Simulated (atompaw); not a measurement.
# Scattering properties, PAW (atompaw) potential for H

hydrogen (H), PAW, made with atompaw 4.2.0.5 (PBE, scalar-relativistic). Core none, reference 1s1. Waves: 1s (bound): rc 1.25 bohr; 1s channel at 2.1 Ry: rc 1.25 bohr. Local part: ultrasoft scheme with l = 1 at 0 Ry, radius 1.00 bohr. Core correction: none. Augmentation charge: besselshape compensation charge, radius 1.00 bohr; PAW radius 1.25 bohr; waves and projectors: custom rrkj vanderbiltortho.

The phase is arctan(r·u′/u) with u = r·R(r), unwrapped; energies in Ry, scanned from -2 to 5 Ry. A pole is an energy at which the radial function vanishes at the test radius. The pseudo phase is shifted by a multiple of π to meet the all-electron one at the reference energy, and phase errors are pseudo minus all-electron; the curves can meet again beyond the range given. Levels narrower than the energy grid can be missing from the lists of poles.

```tsv
channel	radius (bohr)	reference energy (Ry)	poles, all-electron	poles, pseudo	unbroken range about the reference energy with phases within 0.05 rad	phase error 1 Ry above the reference energy (rad)
s	1.25	-0.48	2.71	2.71	the whole range	+0.000
```

Phases in the s channel:

```csv
E (Ry),all-electron,pseudo
-2.00,0.798,0.799
-1.52,0.618,0.618
-1.04,0.328,0.328
-0.56,-0.111,-0.111
-0.08,-0.599,-0.599
0.40,-0.967,-0.967
0.88,-1.198,-1.198
1.36,-1.346,-1.346
1.84,-1.448,-1.448
2.32,-1.522,-1.522
2.80,-1.581,-1.581
3.28,-1.631,-1.631
3.76,-1.674,-1.674
4.24,-1.714,-1.714
4.72,-1.753,-1.753
```

Run time: the atompaw run behind this took 0.17 s of wall time on one thread (processor not recorded).
